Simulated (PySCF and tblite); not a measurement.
Results of a calculation; reference values are marked as such.
## Conformers and averaged properties: C₅H₄O₃, numbered as in [O:1]=[C:2]([OH:3])[c:4]1[cH:5][cH:6][cH:7][o:8]1

Free energies: CAM-B3LYP-D3(BJ)/def2-TZVP (IEF-PCM, chloroform) on PBE0-D3(BJ)/def2-SVP structures plus GFN2-xTB thermal terms, symmetry and mirror images included. Conformers within 3 kcal/mol (GFN2-xTB free energy) were kept, 8 at most. GIAO shieldings: wB97X-D/pcSseg-1 (IEF-PCM, chloroform). Couplings: B3LYP/pcSseg-1 with pcJ-1 on H (gas phase; spin-dipole term only for pairs with B, N, F, Si or P). Couplings are for ¹H. Shifts are against TMS (¹H), TMS (¹³C) at the same level. Run with PySCF (density fitting) and tblite.

Torsions listed: O1–C2–O3–H3, O3–C2–C4–O8.

```tsv
conformer	shape	symmetry	E(GFN2) kcal/mol	E(DFT) kcal/mol	G(298.15 K) kcal/mol	weight %	dipole D
1	0°, 180°	Cs	0.45	0.00	0.00	54.1	3.49
2	0°, 0°	Cs	0.00	0.10	0.10	45.9	2.60
```

Weights (%) against temperature:

```csv
T (K),1,2,S(mix) cal/mol/K
200,56.2,43.8,1.36
250,54.9,45.1,1.37
298.15,54.1,45.9,1.37
350,53.4,46.6,1.37
400,53.0,47.0,1.37
```

Averaged shifts at 298.15 K. ¹H: 7.77 (H7, 1H), 7.71 (H5, 1H), 6.90 (H6, 1H) ppm. ¹³C: 164.4 (C2), 155.3 (C7), 148.3 (C4), 129.9 (C5), 119.3 (C6) ppm.

Averaged couplings (Hz): ³J(H5,H6) 3.9, ³J(H6,H7) 2.0.

Coordinates of conformer 1 (Å):

```xyz
12

O     2.221   -1.522    0.031
C     1.710   -0.436   -0.058
O     2.408    0.705   -0.170
C     0.269   -0.175   -0.057
C    -0.467    0.979   -0.138
C    -1.830    0.578   -0.081
C    -1.808   -0.786    0.030
O    -0.551   -1.243    0.044
H     3.342    0.450   -0.157
H    -0.063    1.984   -0.226
H    -2.713    1.212   -0.116
H    -2.592   -1.535    0.104
```

Coordinates of conformer 2 (Å):

```xyz
12

O     2.196   -0.772    1.217
C     1.720   -0.244    0.243
O     2.450    0.221   -0.777
C     0.282   -0.044    0.059
C    -0.759   -0.376    0.887
C    -1.940    0.051    0.220
C    -1.520    0.606   -0.958
O    -0.186    0.552   -1.061
H     3.373    0.035   -0.549
H    -0.663   -0.865    1.853
H    -2.968   -0.039    0.564
H    -2.047    1.063   -1.791
```

H on N, O and S are left out: they exchange, and hydrogen bonds move them by several ppm. Shifts are unscaled: against experiment ¹³C can be off by 15 ppm or more and ¹H by 0.8 ppm.

Search and properties took 100 s on 1 thread of Arm Neoverse V1, on a host shared with other jobs (rough), launched as `OMP_NUM_THREADS=1 python ens_run.py task.json out`.
